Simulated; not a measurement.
Computed with an electronic-structure code on PBE0-D4/def2-TZVP structures; ΔE is electronic, products minus reactants. CCSD(T)/CBS adds triple-zeta CCSD(T) − MP2 to the extrapolated MP2 energy (def2 sets, frozen cores). This one scheme is used for every species. Functionals use def2-TZVPP. B3LYP here is the variant with VWN-RPA as its local correlation; programs differ in this. HSE06 is defined as in plane-wave codes. For Br outer-core shells are correlated without core-valence functions, which leaves a few kJ/mol of doubt a bond. Scalar relativity is left out up to krypton. One conformer a species, not always the lowest.

`C[CH2][Al]([Cl])[Br]` + `[SiH3]O[Si]S` → `CS[Si]O[SiH3]` + `[CH3][Al]([Cl])[Br]`  (substitution at a C–C bond)

`C[CH2][Al]([Cl])[Br]`:

Cartesian coordinates in Å:
```
C 1.092 -0.581 -0.590
C 0.202 0.613 -0.255
Al -1.361 0.239 0.833
Cl -2.686 1.764 1.379
Br -1.835 -1.836 1.565
H 0.546 -1.352 -1.138
H 1.945 -0.283 -1.205
H 1.487 -1.056 0.311
H -0.160 1.101 -1.169
H 0.771 1.392 0.268
```

`[SiH3]O[Si]S`:

Z-matrix (Å, degrees):
```
Si
O 1 1.648
H 1 1.483 2 108.6
H 1 1.486 2 110.3 3 120.3
H 1 1.483 2 108.6 3 -119.5
Si 2 1.649 1 141.5 3 -119.9
S 6 2.159 2 100.2 1 179.8
H 7 1.345 6 95.5 2 0.0
```

`CS[Si]O[SiH3]`:

Cartesian coordinates in Å:
```
C -0.391 1.972 -0.977
S 1.267 2.166 -0.274
Si 1.804 0.343 0.709
O 0.462 -0.590 0.453
Si -0.113 -2.096 0.790
H -0.772 0.973 -0.775
H -0.334 2.137 -2.052
H -1.049 2.717 -0.531
H -1.356 -1.961 1.589
H 0.894 -2.875 1.557
H -0.413 -2.786 -0.488
```

`[CH3][Al]([Cl])[Br]`:

Cartesian coordinates in Å:
```
C -0.273 -0.394 -0.862
Al 0.278 0.372 0.821
Cl 2.286 0.356 1.405
Br -1.178 1.319 2.249
H -1.350 -0.305 -1.015
H 0.238 0.104 -1.691
H 0.000 -1.452 -0.906
```

```csv
level,ΔE (kJ/mol),difference from CCSD(T)/CBS
LDA (SPW92),-7.2,-1.1
PBE-D4,-10.1,-4.0
revPBE-D4,-11.5,-5.4
BLYP-D4,-11.0,-4.9
r2SCAN-D4,-10.1,-4.0
B97M-V,-8.1,-2.0
PBE0-D4,-7.7,-1.6
B3LYP-D4,-8.7,-2.6
r2SCAN0-D4,-7.9,-1.8
HSE06-D4,-7.8,-1.7
BHLYP-D4,-6.2,-0.1
ωB97X-V,-5.0,1.1
ωB97M-V,-4.9,1.2
B2PLYP,-6.8,-0.7
PBE-QIDH,-5.8,0.3
PBE,-8.9,-2.8
revPBE,-8.9,-2.8
BLYP,-8.6,-2.5
r2SCAN,-9.8,-3.7
PBE0,-6.7,-0.6
B3LYP,-6.8,-0.7
r2SCAN0,-7.6,-1.5
HSE06,-6.8,-0.7
BHLYP,-4.6,1.5
CAM-B3LYP,-4.7,1.4
LC-ωPBE,-4.0,2.1
RPA@PBE/def2-TZVPP,-0.8,5.3
MP2/def2-SVP,4.4,10.5
CCSD/def2-SVP,8.0,14.1
CCSD(T)/def2-SVP,6.5,12.6
HF/def2-TZVPP,-1.0,5.1
MP2/def2-TZVPP,-5.6,0.5
SCS-MP2/def2-TZVPP,-3.9,2.2
CCSD/def2-TZVPP,-1.2,4.9
CCSD(T)/def2-TZVPP,-3.4,2.7
HF/def2-QZVPP,-1.1,5.0
SCS-MP2/def2-QZVPP,-5.5,0.6
HF/CBS(def2),-1.1,5.0
MP2/CBS(def2),-8.3,-2.2
CCSD/CBS(def2),-3.9,2.2
CCSD(T)/CBS,-6.1,0
```

Largest T1 diagnostic among the species: 0.015.

From BLYP to BHLYP (50 % exact exchange), in def2-TZVPP and without D4, ΔE moves by +4.0 kJ/mol. At CCSD(T), def2-SVP lies +12.6 kJ/mol from the extrapolated value and def2-TZVPP +2.7 kJ/mol.

CCSD(T)/CBS has its own doubt, a few kJ/mol and more with outer-core shells, so smaller differences from it don't rank the levels.

Wall-clock times of runs on species here (7 to 11 atoms): BLYP-D4/def2-TZVPP single point (4 runs), 1.6 to 4.4 s each on 2 to 4 threads; PBE0-D4/def2-TZVPP single point (4 runs), 2.9 to 8 s each on 2 to 4 threads; HSE06-D4/def2-TZVPP single point, 6.5 s on 2 threads; r2SCAN0-D4/def2-TZVPP single point (4 runs), 4 to 13 s each on 2 to 4 threads; wB97M-V/def2-TZVPP single point (4 runs), 8.5 to 25 s each on 2 to 4 threads; PBE0-D4/def2-TZVP vibrational analysis (4 runs), 2.1 to 5.9 min each on 2 to 4 threads. They ran on various AMD EPYC, Arm Neoverse and Intel Xeon processors (where recorded). Some hosts were shared with other jobs. The program was a development build.
